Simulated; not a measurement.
# Abstraction of F: C4H5F + GeF3 → C4H5 + GeF4

Species: C4H5F `CC#CCF`, singlet; GeF3 `[F][Ge]([F])[F]`, doublet; C4H5 (but-2-yn-1-yl radical) `[CH2]C#CC`, doublet; GeF4 (tetrafluorogermane) `[F][Ge]([F])([F])[F]`, singlet. A radical takes F: the energy is the difference in strength between the C–F bond broken and the Ge–F bond made.

Shapes, held fixed at every level: PBE0-D4/def2-TZVP. Programs: an electronic-structure code. Electronic energies: no zero-point or thermal term.

| level | kind | ΔE (kJ/mol) | core time (sum over the molecules) |
| --- | --- | --- | --- |
| SPW92/def2-TZVPP | LDA | -91.7 | 12 s |
| PBE-D4/def2-TZVPP | GGA | -96.6 | 24 s |
| B3LYP-D4/def2-TZVPP | global hybrid | -108.6 | 42 s |
| PBE0-D4/def2-TZVPP | global hybrid | -110.8 | 35 s |
| r2SCAN0-D4/def2-TZVPP | global hybrid | -133.3 | 52 s |
| wB97M-V/def2-TZVPP | range-separated hybrid | -104.9 | 69 s |
| B2PLYP/def2-TZVPP | double hybrid | -113.5 | 37 s |

B2PLYP/def2-TZVPP gives ΔE = -113.5 kJ/mol; the levels span -133.3 to -91.7. The median of the levels is -108.6. No measured value is set beside it here. Spin contamination: C4H5 (⟨S²⟩ up to 0.94). Open shells run unrestricted. Relativity is left out for Ge. Outer-core shells of Ge are correlated, in sets that cover them unevenly. Core time is wall time times threads, on shared x86 and Arm servers, and rough.

Time and hardware: 31 timed runs behind this (inputs of 4 to 10 atoms) needed 0.4 s to 4.5 min of wall time each (median 3.2 s), on 2 to 4 threads of Intel Xeon 6975P-C (where recorded). Among them: PBE-D4/def2-TZVPP single point (4 runs), 0.7 to 6 s each; PBE0-D4/def2-TZVP vibrational analysis (3 runs), 7 s to 4.5 min each. Each time covers all that its run computed. Some hosts were shared, and the program was a development build.
